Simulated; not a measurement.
Geometry optimisation of C₈HClCo₂O₆⁺, that is Co2(CO)6(mu-HCCCl) with one electron fewer.

```yaml
crystal:
  periodic: [false, false, false]
  atoms:
    - {symbol: Co, position_ang: [0.566248, 1.069883, -0.260087]}
    - {symbol: C, position_ang: [2.088939, 1.959947, -0.110740]}
    - {symbol: O, position_ang: [3.089444, 2.531540, -0.010133]}
    - {symbol: C, position_ang: [-0.572324, 2.221543, 0.529561]}
    - {symbol: O, position_ang: [-1.293330, 2.954486, 1.056826]}
    - {symbol: C, position_ang: [0.269321, 1.226066, -2.037786]}
    - {symbol: O, position_ang: [0.094691, 1.308675, -3.177059]}
    - {symbol: Co, position_ang: [-0.665561, -1.031010, 0.163242]}
    - {symbol: C, position_ang: [-0.621205, -2.679385, 0.806513]}
    - {symbol: O, position_ang: [-0.579795, -3.756045, 1.227235]}
    - {symbol: C, position_ang: [-2.074893, -0.358408, 1.062519]}
    - {symbol: O, position_ang: [-2.964743, 0.073320, 1.659782]}
    - {symbol: C, position_ang: [-1.261698, -1.351178, -1.514246]}
    - {symbol: O, position_ang: [-1.623994, -1.560215, -2.591476]}
    - {symbol: C, position_ang: [1.256699, -0.756307, -0.098775]}
    - {symbol: H, position_ang: [2.070105, -1.326432, -0.560790]}
    - {symbol: C, position_ang: [0.850070, -0.274361, 1.112439]}
    - {symbol: Cl, position_ang: [1.372034, -0.252119, 2.742994]}
basis:
  gaussian: {orbitals: def2-SVP}
total_charge: 1
magnetization: {spin_polarized: true, initial_magnetization: 1}
hamiltonian: {xc: pbe, dispersion: d4}
scf: {lower_state_search: "off"}
output: {orbitals: {seedname: orbitals}}
relax: {f_tol: 0.03, max_steps: 70}
```

```sh
$ dft run in.yaml --threads 2 --pin off --events-out ev --progress --plain --max-ram 22528MiB --backend cuda --devices 0, --max-vram 18GiB
```

Output, abridged:

```
Functional definition: PBE
mean field -108299.06133492 eV, -3979.9170963178 hartree, gradient 1.7e-6 eV, S^2 0.755483; 0 other end points of the search recorded, 0 dependent functions left out
relax step   1: F+E_penalty+E_count = -108299.91011592 eV  Δ(F+E_penalty+E_count) = +0.000e0 eV  max|allowed force component| = 1.727e0 eV/Å  Δτ_max = 0.0000 Å  (102 SCF iters, accepted)
mean field -108299.37039527 eV, -3979.9284540765 hartree, gradient 1.2e-6 eV, S^2 0.756781; 0 other end points of the search recorded, 0 dependent functions left out
relax step   2: F+E_penalty+E_count = -108300.21151339 eV  Δ(F+E_penalty+E_count) = -3.014e-1 eV  max|allowed force component| = 9.336e-1 eV/Å  Δτ_max = 0.1333 Å  (36 SCF iters, accepted)
mean field -108299.46844862 eV, -3979.9320574706 hartree, gradient 2.8e-6 eV, S^2 0.758529; 0 other end points of the search recorded, 0 dependent functions left out
relax step   3: F+E_penalty+E_count = -108300.30902076 eV  Δ(F+E_penalty+E_count) = -9.751e-2 eV  max|allowed force component| = 2.336e-1 eV/Å  Δτ_max = 0.1845 Å  (36 SCF iters, accepted)
mean field -108299.50875785 eV, -3979.9335388074 hartree, gradient 2.6e-6 eV, S^2 0.759440; 0 other end points of the search recorded, 0 dependent functions left out
relax step   4: F+E_penalty+E_count = -108300.34416110 eV  Δ(F+E_penalty+E_count) = -3.514e-2 eV  max|allowed force component| = 2.092e-1 eV/Å  Δτ_max = 0.1354 Å  (34 SCF iters, accepted)
mean field -108299.55151898 eV, -3979.9351102501 hartree, gradient 2.2e-6 eV, S^2 0.760118; 0 other end points of the search recorded, 0 dependent functions left out
relax step   5: F+E_penalty+E_count = -108300.38673550 eV  Δ(F+E_penalty+E_count) = -4.257e-2 eV  max|allowed force component| = 4.068e-1 eV/Å  Δτ_max = 0.1947 Å  (37 SCF iters, accepted)
mean field -108299.58100308 eV, -3979.9361937705 hartree, gradient 1.5e-6 eV, S^2 0.760573; 0 other end points of the search recorded, 0 dependent functions left out
relax step   6: F+E_penalty+E_count = -108300.41394204 eV  Δ(F+E_penalty+E_count) = -2.721e-2 eV  max|allowed force component| = 2.890e-1 eV/Å  Δτ_max = 0.1921 Å  (38 SCF iters, accepted)
mean field -108299.59389289 eV, -3979.9366674625 hartree, gradient 7.8e-6 eV, S^2 0.760616; 0 other end points of the search recorded, 0 dependent functions left out
relax step   7: F+E_penalty+E_count = -108300.42816236 eV  Δ(F+E_penalty+E_count) = -1.422e-2 eV  max|allowed force component| = 2.558e-1 eV/Å  Δτ_max = 0.1216 Å  (30 SCF iters, accepted)
mean field -108299.60436787 eV, -3979.9370524110 hartree, gradient 9.8e-6 eV, S^2 0.760722; 0 other end points of the search recorded, 0 dependent functions left out
relax step   8: F+E_penalty+E_count = -108300.43729333 eV  Δ(F+E_penalty+E_count) = -9.131e-3 eV  max|allowed force component| = 2.182e-1 eV/Å  Δτ_max = 0.1213 Å  (30 SCF iters, accepted)
mean field -108299.60775481 eV, -3979.9371768786 hartree, gradient 3.7e-6 eV, S^2 0.760646; 0 other end points of the search recorded, 0 dependent functions left out
relax step   9: F+E_penalty+E_count = -108300.44185145 eV  Δ(F+E_penalty+E_count) = -4.558e-3 eV  max|allowed force component| = 9.762e-2 eV/Å  Δτ_max = 0.0670 Å  (30 SCF iters, accepted)
mean field -108299.61672594 eV, -3979.9375065617 hartree, gradient 2.3e-6 eV, S^2 0.760852; 0 other end points of the search recorded, 0 dependent functions left out
relax step  10: F+E_penalty+E_count = -108300.45102920 eV  Δ(F+E_penalty+E_count) = -9.178e-3 eV  max|allowed force component| = 2.305e-1 eV/Å  Δτ_max = 0.1832 Å  (37 SCF iters, accepted)
mean field -108299.63054900 eV, -3979.9380145496 hartree, gradient 1.7e-6 eV, S^2 0.761313; 0 other end points of the search recorded, 0 dependent functions left out
relax step  11: F+E_penalty+E_count = -108300.46446007 eV  Δ(F+E_penalty+E_count) = -1.343e-2 eV  max|allowed force component| = 4.387e-1 eV/Å  Δτ_max = 0.1956 Å  (38 SCF iters, accepted)
mean field -108299.64549198 eV, -3979.9385636941 hartree, gradient 1.7e-6 eV, S^2 0.761862; 0 other end points of the search recorded, 0 dependent functions left out
relax step  12: F+E_penalty+E_count = -108300.47940438 eV  Δ(F+E_penalty+E_count) = -1.494e-2 eV  max|allowed force component| = 5.279e-1 eV/Å  Δτ_max = 0.1943 Å  (38 SCF iters, accepted)
mean field -108299.65794364 eV, -3979.9390212839 hartree, gradient 4.2e-6 eV, S^2 0.762355; 0 other end points of the search recorded, 0 dependent functions left out
relax step  13: F+E_penalty+E_count = -108300.49231832 eV  Δ(F+E_penalty+E_count) = -1.291e-2 eV  max|allowed force component| = 6.532e-1 eV/Å  Δτ_max = 0.1947 Å  (38 SCF iters, accepted)
mean field -108299.66825837 eV, -3979.9394003435 hartree, gradient 1.4e-6 eV, S^2 0.762189; 0 other end points of the search recorded, 0 dependent functions left out
relax step  14: F+E_penalty+E_count = -108300.50480344 eV  Δ(F+E_penalty+E_count) = -1.249e-2 eV  max|allowed force component| = 4.965e-1 eV/Å  Δτ_max = 0.1026 Å  (35 SCF iters, accepted)
mean field -108299.68119108 eV, -3979.9398756118 hartree, gradient 3.6e-6 eV, S^2 0.762416; 0 other end points of the search recorded, 0 dependent functions left out
relax step  15: F+E_penalty+E_count = -108300.51769994 eV  Δ(F+E_penalty+E_count) = -1.290e-2 eV  max|allowed force component| = 3.163e-1 eV/Å  Δτ_max = 0.1947 Å  (35 SCF iters, accepted)
mean field -108299.67699695 eV, -3979.9397214803 hartree, gradient 2.9e-6 eV, S^2 0.761546; 0 other end points of the search recorded, 0 dependent functions left out
relax step  16: F+E_penalty+E_count = -108300.51857910 eV  Δ(F+E_penalty+E_count) = -8.792e-4 eV  max|allowed force component| = 3.912e-1 eV/Å  Δτ_max = 0.1552 Å  (35 SCF iters, accepted)
mean field -108299.68430325 eV, -3979.9399899820 hartree, gradient 2.0e-6 eV, S^2 0.761942; 0 other end points of the search recorded, 0 dependent functions left out
relax step  17: F+E_penalty+E_count = -108300.52343738 eV  Δ(F+E_penalty+E_count) = -4.858e-3 eV  max|allowed force component| = 1.834e-1 eV/Å  Δτ_max = 0.0208 Å  (30 SCF iters, accepted)
mean field -108299.68308393 eV, -3979.9399451728 hartree, gradient 1.6e-6 eV, S^2 0.761782; 0 other end points of the search recorded, 0 dependent functions left out
relax step  18: F+E_penalty+E_count = -108300.52234203 eV  Δ(F+E_penalty+E_count) = +1.095e-3 eV  max|allowed force component| = 1.678e-1 eV/Å  Δτ_max = 0.0291 Å  (31 SCF iters, rejected (line search))
mean field -108299.68578011 eV, -3979.9400442555 hartree, gradient 1.7e-6 eV, S^2 0.761984; 0 other end points of the search recorded, 0 dependent functions left out
relax step  19: F+E_penalty+E_count = -108300.52445415 eV  Δ(F+E_penalty+E_count) = -1.017e-3 eV  max|allowed force component| = 5.916e-2 eV/Å  Δτ_max = 0.0141 Å  (30 SCF iters, accepted)
mean field -108299.68545079 eV, -3979.9400321531 hartree, gradient 2.1e-6 eV, S^2 0.761963; 0 other end points of the search recorded, 0 dependent functions left out
relax step  20: F+E_penalty+E_count = -108300.52443838 eV  Δ(F+E_penalty+E_count) = +1.577e-5 eV  max|allowed force component| = 5.156e-2 eV/Å  Δτ_max = 0.0102 Å  (29 SCF iters, rejected (line search))
mean field -108299.68585436 eV, -3979.9400469841 hartree, gradient 1.4e-6 eV, S^2 0.761971; 0 other end points of the search recorded, 0 dependent functions left out
relax step  21: F+E_penalty+E_count = -108300.52465509 eV  Δ(F+E_penalty+E_count) = -2.009e-4 eV  max|allowed force component| = 1.037e-2 eV/Å  Δτ_max = 0.0049 Å  (31 SCF iters, accepted)
Total energy: -108300.52471339 eV, -3979.9708744850 hartree
Atom 0 at     0.548193     0.958766    -0.399178 Å, force    -0.000580     0.002671    -0.003409 eV/Å
Atom 1 at     1.608697     2.207550     0.410454 Å, force    -0.002003     0.000415    -0.002181 eV/Å
Atom 2 at     2.271381     2.986781     0.927377 Å, force     0.000106    -0.001609     0.000946 eV/Å
Atom 3 at    -1.015086     1.877541    -0.382546 Å, force    -0.001169     0.002288     0.000186 eV/Å
Atom 4 at    -1.980763     2.497999    -0.418182 Å, force     0.002738    -0.001468     0.000314 eV/Å
Atom 5 at     1.163540     1.237719    -2.098425 Å, force    -0.003466     0.004242     0.000905 eV/Å
Atom 6 at     1.538940     1.400222    -3.168961 Å, force     0.002394    -0.002408    -0.000142 eV/Å
Atom 7 at    -0.646814    -0.937978     0.359127 Å, force     0.000221    -0.000872     0.003212 eV/Å
Atom 8 at    -0.718643    -2.670855     0.831340 Å, force     0.000050     0.005164    -0.003253 eV/Å
Atom 9 at    -0.748899    -3.775864     1.135328 Å, force    -0.000845    -0.006531     0.003566 eV/Å
Atom 10 at    -1.727076    -0.292474     1.668689 Å, force     0.004268    -0.005295    -0.006453 eV/Å
Atom 11 at    -2.388065     0.112845     2.513800 Å, force    -0.003313     0.004000     0.005005 eV/Å
Atom 12 at    -1.756966    -1.017392    -1.091332 Å, force     0.004939     0.004659     0.001932 eV/Å
Atom 13 at    -2.423774    -1.068302    -2.023209 Å, force    -0.003051    -0.002857    -0.002213 eV/Å
Atom 14 at     1.234727    -0.891600    -0.395903 Å, force    -0.001572    -0.003457    -0.010374 eV/Å
Atom 15 at     1.838462    -1.465793    -1.109022 Å, force     0.001466     0.002467     0.004259 eV/Å
Atom 16 at     1.149252    -0.599033     0.913115 Å, force    -0.001094    -0.000179     0.009984 eV/Å
Atom 17 at     2.052901    -0.560132     2.327547 Å, force     0.000909    -0.001230    -0.002288 eV/Å
Dipole moment:     0.265267    -0.138867    -0.095363 e Å
Checks for a lower state left out: stability, starts, cluster_reference, orbital_swaps, neighbouring_geometries, increment
```

Hardware: 2 threads of AMD EPYC 7R13 on a shared host and a share (18 GiB) of an NVIDIA H100 80GB HBM3. Wall time 59 s.
